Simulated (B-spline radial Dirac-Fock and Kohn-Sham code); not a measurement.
## Electron momentum distribution of Md⁷⁸⁺: Compton profiles

System: the Md⁷⁸⁺ ion in the configuration 1s2 2s2 2p6 3s2 3p6 3d5.

Calculated with a radial atomic solver, using the impulse approximation on Dirac-Fock orbitals of the configuration average with a finite nucleus. pz is in atomic units of momentum; subshell profiles are per electron, for a selection of subshells; open shells are spread over both j values by their weights.

| pz | J total | J 2s1/2 | J 2p1/2 | J 3d3/2 | J 3d5/2 |
| --- | --- | --- | --- | --- | --- |
| 0 | 0.5146 | 0.0229 | 0.0108 | 0.0202 | 0.0209 |
| 1 | 0.5134 | 0.0228 | 0.0108 | 0.0202 | 0.0209 |
| 1.2 | 0.5128 | 0.0228 | 0.0108 | 0.0202 | 0.0209 |
| 1.4 | 0.5122 | 0.0228 | 0.0108 | 0.0202 | 0.0209 |
| 1.6 | 0.5115 | 0.0228 | 0.0108 | 0.0202 | 0.0209 |
| 1.8 | 0.5107 | 0.0227 | 0.0108 | 0.0202 | 0.0209 |
| 2 | 0.5098 | 0.0227 | 0.0108 | 0.0202 | 0.0209 |
| 2.5 | 0.5071 | 0.0226 | 0.0108 | 0.0202 | 0.0209 |
| 3 | 0.5038 | 0.0224 | 0.0108 | 0.0202 | 0.0209 |
| 4 | 0.4953 | 0.0221 | 0.0108 | 0.0202 | 0.0209 |
| 5 | 0.4844 | 0.0216 | 0.0108 | 0.0202 | 0.0209 |
| 7 | 0.4556 | 0.0205 | 0.0108 | 0.0201 | 0.0208 |
| 10 | 0.3984 | 0.0184 | 0.0108 | 0.0196 | 0.0203 |
| 15 | 0.2909 | 0.0141 | 0.0105 | 0.0172 | 0.0175 |
| 20 | 0.2029 | 0.00981 | 0.00986 | 0.0129 | 0.0127 |
| 30 | 0.1055 | 0.00381 | 0.00787 | 0.00502 | 0.00459 |
| 40 | 0.05993 | 0.00131 | 0.00556 | 0.00160 | 0.00135 |
| 60 | 0.02270 | 0.000539 | 0.00232 | 0.000171 | 0.000123 |
| 100 | 0.005965 | 0.000394 | 0.000411 | 5.21e-06 | 2.78e-06 |

J(0) = 0.5146. The 3p3/2 subshell gives the largest part, 24 %.

Mean momentum ⟨p⟩ by subshell (a.u.): 1s1/2 135, 2s1/2 48.2, 2p1/2 61.8, 2p3/2 46.5, 3s1/2 24.5, 3p1/2 28.9, 3p3/2 24.5, 3d3/2 29.2, 3d5/2 28.0.
